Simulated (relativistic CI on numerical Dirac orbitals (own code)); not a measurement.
## Level scheme of Db⁴⁷⁺

These numbers are calculated, not measured: Dirac-Coulomb-Breit CI, separate exchange-only KLI orbitals for each configuration, a model potential for QED, unscaled Slater integrals (own radial code, finite nucleus).

Configuration list (outside the closed core [Ar] 3d10): 4s²4p⁶4d¹⁰4f¹², 4s²4p⁶4d⁹4f¹³, 4s²4p⁶4d¹⁰4f¹¹5s, 4s²4p⁶4d⁸4f¹⁴, 4s²4p⁶4d¹⁰4f¹⁰5s², 4s²4p⁶4d¹⁰4f¹¹5p, 4s²4p⁵4d¹⁰4f¹³, 4s²4p⁶4d¹⁰4f¹⁰5s5p, 4s²4p⁶4d¹⁰4f¹¹5d, 4s²4p⁶4d⁹4f¹²5s, 4s²4p⁶4d¹⁰4f¹⁰5p², 4s²4p⁶4d¹⁰4f¹⁰5s5d, 4s²4p⁶4d⁹4f¹¹5s², 4s²4p⁴4d¹⁰4f¹⁴, 4s4p⁶4d¹⁰4f¹³, 4s²4p⁶4d⁸4f¹³5s, 4s²4p⁶4d¹⁰4f¹¹5f, 4s²4p⁶4d⁹4f¹²5p, 4s²4p⁵4d⁹4f¹⁴, 4s²4p⁶4d¹⁰4f¹¹6s, 4s²4p⁶4d¹⁰4f¹¹5g, 4s²4p⁶4d¹⁰4f¹¹6p, 4s²4p⁶4d⁸4f¹³5d, 4s²4p⁵4d¹⁰4f¹²5s, 4p⁶4d¹⁰4f¹⁴, 4s²4p⁶4d¹⁰4f¹¹6d, 4s4p⁶4d⁹4f¹⁴, 4s²4p⁶4d¹⁰4f¹¹7s, 4s²4p⁴4d¹⁰4f¹³5s, 4s4p⁶4d¹⁰4f¹²5s, 4s4p⁵4d¹⁰4f¹⁴, 4s4p⁵4d¹⁰4f¹³5s, 4p⁶4d¹⁰4f¹³5s, 4s4p⁶4d¹⁰4f¹²6s, 4p⁶4d¹⁰4f¹³5p. Levels of other configurations are missing.

| No. | Configuration | Term | J | E (10³ cm⁻¹) | % | Landé g | Lifetime (s) |
| --- | --- | --- | --- | --- | --- | --- | --- |
| 41 | 4f¹¹(2D°)5s | ¹D° | 2 | 3237.8 | 38 | 0.994 | 1.82e-08 |
| 42 | 4f¹¹(2P°)5s | ³P° | 0 | 3238.7 | 77 |  | 2.96e-08 |
| 43 | 4f¹¹(2P°)5s | ³P° | 1 | 3245.8 | 47 | 1.302 | 2.88e-08 |
| 44 | 4f¹¹(2I°)5s | ³I° | 7 | 3250.6 | 69 | 1.093 | 4.91e-08 |
| 45 | 4f¹¹(2I°)5s | ³I° | 6 | 3250.9 | 55 | 1.000 | 3.74e-08 |
| 46 | 4f¹¹(2I°)5s | ¹I° | 6 | 3261.0 | 48 | 1.058 | 2.05e-08 |
| 47 | 4f¹¹(2I°)5s | ³I° | 5 | 3261.1 | 48 | 0.946 | 3.13e-08 |
| 48 | 4f¹¹(2L°)5s | ³L° | 9 | 3263.8 | 100 | 1.103 |  |
| 49 | 4f¹¹(4D°)5s | ⁵D° | 2 | 3265.3 | 35 | 1.045 | 1.91e-07 |
| 50 | 4f¹¹(4D°)5s | ⁵D° | 4 | 3265.8 | 62 | 1.348 | 5.20e-07 |
| 51 | 4f¹¹(2D°)5s | ³D° | 1 | 3268.8 | 61 | 0.755 | 3.11e-08 |
| 52 | 4f¹¹(2L°)5s | ¹L° | 8 | 3272.3 | 52 | 0.999 |  |
| 53 | 4f¹¹(4D°)5s | ³D° | 2 | 3273.5 | 34 | 0.879 | 8.30e-08 |
| 54 | 4f¹¹(2F°)5s | ³F° | 3 | 3275.9 | 20 | 1.075 | 1.49e-07 |
| 55 | 4f¹¹(4D°)5s | ³D° | 3 | 3284.1 | 55 | 1.209 | 5.71e-08 |
| 56 | 4f¹¹(2H°)5s | ³H° | 4 | 3313.7 | 60 | 0.878 | 8.01e-08 |
| 57 | 4f¹¹(2G°)5s | ³G° | 5 | 3315.6 | 34 | 1.074 | 1.05e-07 |
| 58 | 4f¹¹(2G°)5s | ³G° | 3 | 3358.2 | 79 | 0.816 | 1.30e-07 |
| 59 | 4f¹¹(2G°)5s | ³G° | 4 | 3361.7 | 44 | 1.071 | 1.26e-07 |
| 60 | 4f¹¹(4I°)5s | ⁵I° | 5 | 3366.3 | 53 | 0.940 | 9.95e-08 |
| 61 | 4f¹¹(4I°)5s | ⁵I° | 6 | 3367.2 | 36 | 1.082 | 4.12e-07 |
| 62 | 4f¹¹(4I°)5s | ⁵I° | 4 | 3392.3 | 40 | 0.886 | 1.03e-07 |
| 63 | 4f¹¹(4I°)5s | ³I° | 5 | 3397.0 | 39 | 1.058 | 1.99e-07 |
| 64 | 4f¹¹(4F°)5s | ⁵F° | 3 | 3422.8 | 30 | 1.101 | 6.67e-08 |
| 65 | 4f¹¹(4F°)5s | ⁵F° | 2 | 3422.8 | 39 | 1.123 | 5.77e-08 |
| 66 | 4f¹¹(4F°)5s | ⁵F° | 1 | 3432.4 | 35 | 0.925 | 2.70e-08 |
| 67 | 4f¹¹(4F°)5s | ³F° | 2 | 3434.7 | 35 | 1.109 | 3.65e-08 |
| 68 | 4f¹¹(2K°)5s | ³K° | 6 | 3436.8 | 59 | 0.915 | 6.73e-08 |
| 69 | 4f¹¹(2G°)5s | ³G° | 4 | 3437.0 | 40 | 1.070 | 1.15e-07 |
| 70 | 4f¹¹(2G°)5s | ³G° | 3 | 3437.2 | 46 | 0.934 | 4.07e-08 |

Energies count from the lowest computed level; ° marks odd parity; lifetimes are radiative, by E1, M1, E2, M2 decay to levels of this space only; some are left blank where a channel outside the calculation adds to the decay or the decay crosses a small, uncertain gap. Percentages are summed over parent terms; the parents shown are those of the largest component, closed shells are left out there.

The mean weight of the leading LS term, summed over parents, in these 30 levels is 49 %, and that of the leading jj configuration (from the same eigenvectors) 96 %, so jj coupling describes them better and the LS labels are nominal.

At this charge energies of transitions that change n are usually good to better than 1 %, and those within a shell (Δn = 0) to a few per cent.

LS names give the leading component of a level, which can be under half, so a name can repeat, a term be missing and a line seem to break the LS rules.

The run behind this took 22 s on one thread (processor not recorded).
